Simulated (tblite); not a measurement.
C3H8AsB.
Cartesian coordinates in Å at the GFN2-xTB level; atoms count from 1:
```xyz
13
C3H8AsB angstrom
As     1.6436    0.3007    0.2135
B      0.2453   -0.6898   -1.1080
C     -1.1405   -0.6403   -0.2985
C     -1.2474    0.0808    1.0348
C     -1.8185    0.6689    0.0274
H      3.0936    0.4551   -0.0886
H      1.9104   -0.1479    1.6075
H      1.5105    1.7237    0.6263
H      0.7457   -1.7624   -1.2384
H      0.3233   -0.0032   -2.0806
H     -1.8158   -1.4888   -0.4336
H     -1.0575    0.0326    2.0850
H     -2.3970    1.4712   -0.3645
```

Method: GFN2-xTB as coded in tblite; computed harmonic values from a numerical Hessian at the method's own geometry, unscaled. The method is semi-empirical: single wavenumbers can be off by several per cent or more. Modes of hydrogen on arsenic and boron can be 10 to 20 % off. One conformer, not necessarily the lowest. The optimisation stopped once no atom felt more than 0.01 eV/Å.

Lowest wavenumbers of the output (negative numbers stand for imaginary wavenumbers):
```
mode    cm-1
  1     -27.9
  2     116.8
  3     159.2
  4     163.5
  5     204.5
  6     224.7
  7     307.6
  8     482.0
  9     633.2
 10     690.7
```

Q: Is this structure a minimum?

A: Not by this Hessian. 1 mode is imaginary beyond 20i (28i cm⁻¹), so at this level the point lies at or near a first-order saddle. The curvature is small, so loose convergence or finite differences may be the whole cause.

Q: Which atoms move in the imaginary mode?

A: 28i: C5 (alkene CH carbon) 28 %, C4 (alkene CH carbon) 14 %, B2 (four-coordinate boron) 10 %, H13 (vinylic hydrogen) 10 %. These are shares of the mass-weighted motion.

Q: What is the remedy?

A: Step along that mode in both directions, optimise again with tighter thresholds and repeat the frequencies. The zero-point energy of this point (55.2 kcal/mol) counts the 32 real modes alone, and thermal corrections from it aren't those of a minimum.

Cost: the GFN2-xTB harmonic vibrations run behind this (13 atoms in its input) took 0.48 s (wall time) on one thread of Arm Neoverse N1, with a peak memory of 0.18 GiB. The host was shared, so the time is rough.
